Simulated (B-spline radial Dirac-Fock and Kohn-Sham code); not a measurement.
The Rg atom: differential elastic cross section for electrons at 79.8 keV

Level of theory: relativistic (Dirac) partial waves in the static field of the Dirac-Fock atom with Furness-McCarthy exchange, without polarisation or absorption potentials; a radial finite-basis atomic code.

```
θ (°)  dσ/dΩ (Å²/sr)  Sherman function
    0            181             0.000
   10          0.152             0.001
   20         0.0166            -0.009
   30        0.00412            -0.007
   40        0.00144             0.053
   50       0.000643             0.162
   60       0.000357             0.231
   70       0.000239             0.168
   80       0.000185            -0.022
   90       0.000157            -0.264
  100       0.000142            -0.480
  110       0.000134            -0.626
  120       0.000130            -0.686
  130       0.000129            -0.669
  140       0.000129            -0.592
  150       0.000130            -0.473
  160       0.000132            -0.327
  170       0.000132            -0.167
  180       0.000133             0.000
```

The total elastic cross section is 0.355 Å², the first transport cross section 0.00357 Å² and the second, weighted with (3/2) sin²θ, 0.00690 Å². The mean deflection is ⟨1 − cos θ⟩ = 0.0101, and 0.24 % of the collisions scatter beyond 90°.

On this grid of angles the cross section has a minimum near 130°.

Phase shifts modulo π (rad) for κ = −1 to −5: -0.212, 1.166, 0.318, -0.229, -0.621.

Values without a named source are computed, but for edge energies of neutral atoms, which are taken from tables.
